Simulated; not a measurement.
CH7BClNSi can be A, `C[SiH2]B(N)Cl`, or B, `BC[SiH](N)Cl`.

Computed with an electronic-structure code on PBE0-D4/def2-TZVP structures; ΔE is electronic, products minus reactants. CCSD(T)/CBS is the MP2 limit (def2-TZVPP, def2-QZVPP) plus CCSD(T) − MP2 in def2-TZVPP, frozen cores. Functionals use def2-TZVPP. B3LYP here is the variant with VWN-RPA as its local correlation; programs differ in this. One conformer a species, not always the lowest.

Question: Which isomer does CCSD(T)/CBS put lower? Give the gap. (Best estimate.)

Answer: Computed: A, by 32.1 kJ/mol.

Question: Give E(B) − E(A) in kJ/mol with ωB97M-V, PBE-D4, PBE0-D4, MP2/def2-TZVPP, B3LYP-D4, CCSD/def2-TZVPP, B2PLYP. (An estimate is asked.)

Answer: the program gave: ωB97M-V 30.4, PBE-D4 54.0, PBE0-D4 45.0, MP2/def2-TZVPP 29.0, B3LYP-D4 38.9, CCSD/def2-TZVPP 33.8, B2PLYP 36.4. None reverses the order clearly.

Largest T1 diagnostic: 0.012.

From PBE to PBE0 (25 % exact exchange), in def2-TZVPP and without D4, E(B) − E(A) moves by −9.3 kJ/mol. In def2-TZVPP, CCSD(T) changes the Hartree–Fock value by +18.6 kJ/mol (the triples alone add +3.4 kJ/mol) and MP2 changes it by +10.4 kJ/mol.

Wall-clock times of runs on species here (12 atoms): PBE-D4/def2-TZVPP single point (2 runs), 2.5 to 2.6 s each; PBE0-D4/def2-TZVP vibrational analysis, 2.4 min. They ran on 4 threads of Arm Neoverse V2 or Intel Xeon at 2.8 GHz. The hosts were shared with other jobs. The program was a development build.
